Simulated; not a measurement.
Computed with an electronic-structure code on PBE0-D4/def2-TZVP structures; ΔE is electronic, products minus reactants. CBS: MP2 limit from def2 TZ/QZ plus the TZ coupled-cluster correction, frozen cores. def2 core potentials past Kr. For Sn outer-core shells are correlated without core-valence functions, which leaves a few kJ/mol of doubt a bond. Each species was taken in one conformer, which may not be the lowest.

Consider the redistribution: `[CH3][SnH]([OH])[F]` + `CO[CH]1[CH2][AlH]1` → `C[O][SnH]([CH3])[OH]` + `F[CH]1[CH2][AlH]1`.

| species | HF/def2-QZVPP energy (Eh) |
| --- | --- |
| `[CH3][SnH]([OH])[F]` | -428.58974 |
| `CO[CH]1[CH2][AlH]1` | -434.45179 |
| `C[O][SnH]([CH3])[OH]` | -443.59760 |
| `F[CH]1[CH2][AlH]1` | -419.42109 |

Q: Work out ΔE.

A: ΔE = (-443.59760) + (-419.42109) − (-428.58974) − (-434.45179) = 0.02284 Eh = +14.3 kcal/mol. CCSD(T)/CBS gives +14.4 kcal/mol.

Largest T1 diagnostic among the species: 0.013.

Wall times of runs on species here: PBE0-D4/def2-TZVP vibrational analysis (2 runs), 81 to 85 s each. They ran on 2 to 4 threads of AMD EPYC 7B13 (where recorded). Some shared hosts; development build.
